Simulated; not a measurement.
`[OH][AlH][CH2][SeH]` + H₂ → `[CH3][AlH][OH]` + H₂Se  (hydrogenolysis of a C–Se bond)

Isolated molecules relaxed with PBE0-D4/def2-TZVP; ΔE leaves out vibrations. CCSD(T)/CBS adds triple-zeta CCSD(T) − MP2 to the extrapolated MP2 energy (def2 sets, frozen cores). This one scheme is used for every species. Functionals use def2-TZVPP. For Se outer-core shells are correlated without core-valence functions, which leaves a few kJ/mol of doubt a bond. Scalar relativity is left out up to krypton. One conformer a species, not always the lowest. Close contacts that the SMILES don't draw, and that count in the energies: Se···Al 2.72 Å in `[OH][AlH][CH2][SeH]`.

(1) Is it downhill or uphill in electronic energy at CCSD(T)/CBS, and by how much? (Estimate.)

(2) What do these levels give: PBE-D4, BLYP-D4, r2SCAN0-D4, ωB97X-V, ωB97M-V, PBE-QIDH, BLYP, CCSD/def2-SVP, CCSD/def2-TZVPP, HF/def2-QZVPP, SCS-MP2/def2-QZVPP, CCSD/CBS(def2)? (Best estimate.)

Largest T1 diagnostic among the species: 0.011.

Answers

(1) The calculation gave: Downhill: ΔE = -12.9 kcal/mol.

(2) The program gave: PBE-D4 -11.9, BLYP-D4 -12.9, r2SCAN0-D4 -13.6, ωB97X-V -14.6, ωB97M-V -14.3, PBE-QIDH -13.7, BLYP -16.5, CCSD/def2-SVP -18.5, CCSD/def2-TZVPP -15.1, HF/def2-QZVPP -20.8, SCS-MP2/def2-QZVPP -13.0, CCSD/CBS(def2) -14.6 kcal/mol.

From r2SCAN to r2SCAN0 (25 % exact exchange), in def2-TZVPP and without D4, ΔE moves by −1.1 kcal/mol. In def2-TZVPP, CCSD(T) changes the Hartree–Fock value by +7.4 kcal/mol (the triples alone add +1.7 kcal/mol) and MP2 changes it by +9.0 kcal/mol. The D4 term adds +2.9 kcal/mol with B3LYP and +1.5 kcal/mol with PBE0; it sums over pairs of atoms, weighted by their polarisabilities, and B3LYP, whose exchange is more repulsive, gets the larger term.

B3LYP here is the variant with VWN-RPA as its local correlation; programs differ in this.

Wall-clock times of runs on species here (2 to 9 atoms): CCSD(T)/def2-SVP single point (4 runs), 0.1 to 4.6 s each; r2SCAN0-D4/def2-TZVPP single point (4 runs), 0.15 to 6.5 s each; wB97M-V/def2-TZVPP single point (4 runs), 0.15 to 15 s each; PBE0-D4/def2-TZVP vibrational analysis (4 runs), 0.15 s to 2 min each. They ran on 2 to 4 threads of AMD EPYC 7R13 or Arm Neoverse V1 (where recorded). Some hosts were shared with other jobs. The program was a development build.
